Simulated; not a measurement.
Reaction: GeH4 (SMILES [GeH4]) → GeH3 (SMILES [GeH3], doublet) + H (doublet) (the Ge-H bond breaks)
Each species at its own B3LYP-D3(BJ)/def2-TZVP minimum.

Property: bond dissociation energy (enthalpy at 298 K, B3LYP-D3(BJ) rigid-rotor harmonic-oscillator terms), in kcal/mol. Open shells are spin-unrestricted; no spin-orbit coupling. Cores are frozen in correlated methods (noble-gas shells, and filled d and f shells in the p block). No relativity. CBS(X,Y): correlation extrapolated as X^-3, Hartree-Fock from the larger set (Q,5: extrapolated as (X+1)exp(-9√X)). A bracket is a step between two methods taken in the basis named. Double hybrids freeze cores in their MP2 part. Where a partner has so few electrons that a lower coupled-cluster level is exact, that level stands in.

CCSD(T)/CBS(cc-pVQZ,cc-pV5Z) + [CCSDT(Q) - CCSD(T)]/cc-pVQZ + [CCSDTQ - CCSDT(Q)]/cc-pVDZ gives 84.6 kcal/mol.

### Question
What does PBE/def2-TZVPD give here, and how do the other levels compare?

### Answer
PBE gives 81.3 kcal/mol, 3.3 kcal/mol below it. Differences of the others: r2SCAN/def2-TZVPD -2.4; B3LYP/def2-TZVPD -0.6; wB97M-V/def2-TZVPD -0.1; B2PLYP/def2-TZVPD -1.5; CCSD(T)/CBS(cc-pVQZ,cc-pV5Z) 0.0 kcal/mol. Nearer than PBE: r2SCAN/def2-TZVPD, B3LYP/def2-TZVPD, wB97M-V/def2-TZVPD, B2PLYP/def2-TZVPD, CCSD(T)/CBS(cc-pVQZ,cc-pV5Z).
